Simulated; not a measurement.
Computed with an electronic-structure code on PBE0-D4/def2-TZVP structures; ΔE is electronic, products minus reactants. CBS: MP2 limit from def2 TZ/QZ plus the TZ coupled-cluster correction, frozen cores. This one scheme is used for every species. DFT in def2-TZVPP. B3LYP here is the variant with VWN-RPA as its local correlation; programs differ in this. Each species was taken in one conformer, which may not be the lowest.

Consider the formal exchange of groups at the Si–Al bond: `[Cl][AlH][SiH]1CO1` + `O[SiH3]` → `O[SiH2][SiH]1CO1` + `[AlH2][Cl]`.

| level | ΔE (kJ/mol) | difference from CCSD(T)/CBS |
| --- | --- | --- |
| PBE-D4 | 8.2 | -1.5 |
| B3LYP-D4 | 7.7 | -2.0 |
| ωB97X-V | 5.4 | -4.3 |
| ωB97M-V | 4.4 | -5.3 |
| B2PLYP | 10.4 | 0.7 |
| PBE | 10.2 | 0.5 |
| r2SCAN | 8.1 | -1.6 |
| PBE0 | 10.0 | 0.3 |
| B3LYP | 11.0 | 1.3 |
| HF/def2-TZVPP | 13.0 | 3.3 |
| MP2/def2-TZVPP | 10.0 | 0.3 |
| CCSD/def2-TZVPP | 10.9 | 1.2 |
| MP2/def2-QZVPP | 9.5 | -0.2 |
| HF/CBS(def2) | 13.3 | 3.6 |
| MP2/CBS(def2) | 8.9 | -0.8 |
| CCSD/CBS(def2) | 9.8 | 0.1 |
| CCSD(T)/CBS | 9.7 | 0 |

Largest T1 diagnostic among the species: 0.015.

The D4 term adds −3.4 kJ/mol with B3LYP and −1.6 kJ/mol with PBE0; it sums over pairs of atoms, weighted by their polarisabilities, and B3LYP, whose exchange is more repulsive, gets the larger term.

CCSD(T)/CBS has its own doubt, a few kJ/mol and more with outer-core shells, so smaller differences from it don't rank the levels.

Wall times of runs on species here (4 to 11 atoms): PBE-D4/def2-TZVPP single point (4 runs), 0.5 to 2.8 s each; B97M-V/def2-TZVPP single point (3 runs), 1.6 to 8.5 s each; MP2/def2-QZVPP single point (3 runs), 4.3 to 23 s each; CCSD(T)/def2-TZVPP single point (4 runs), 0.85 s to 2.7 min each. They ran on 2 to 4 threads of Arm Neoverse V1 (where recorded). Some hosts were shared, and the program was a development build.
